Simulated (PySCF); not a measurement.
**Es⁺ (einsteinium, charge +1) across methods**

[Rn] 5f10 7s2, one real determinant (an excited configuration). Calculation: PySCF 2.14, in cc-pVDZ-X2C; the spin-free X2C one-electron Hamiltonian (Gaussian nucleus).

```
method   E (hartree)  mean ε 5f β (eV)  mean ε 7s α (eV)  mean ε 7s β (eV)  Σ⟨r²⟩ (bohr²)   ⟨S²⟩
  PBE0     -33827.97           -18.551           -11.659           -11.450          76.23  6.003
r2SCAN     -33827.72           -16.849           -11.113           -10.869          76.39  6.004
   UHF  -33818.30266           -23.966           -12.621           -12.440          77.42  6.005
   LDA     -33809.53           -16.396           -11.359           -11.144          75.90  6.002
   PBE     -33829.12           -16.372           -11.079           -10.853          76.14  6.002
```

⟨L²⟩ = 34.01 against 42 for a pure I term, so this real determinant mixes terms. Spin-orbit coupling, absent here, splits the open shell strongly.
